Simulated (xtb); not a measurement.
BeCl (SMILES [Be+][Cl]), charge +1, singlet, from a rough starting geometry (GFN-xTB shapes and energies of metal compounds can be far from the true ones).

The xtb input:
```
$ xtb mol.xyz --gfn 2 --chrg 1 --opt vtight --json

# file mol.xyz
2

Be    -0.38345300    -0.49347678    -0.45967736
Cl     0.42542290     0.50202851     0.47982005
```

### Question
What does this run give for the HOMO-LUMO gap, total energy at the end of the optimisation?

### Answer

| Quantity | Result |
|---|---|
| HOMO-LUMO gap | 3.57 eV |
| total energy at the end of the optimisation | -4.739636 Ha |
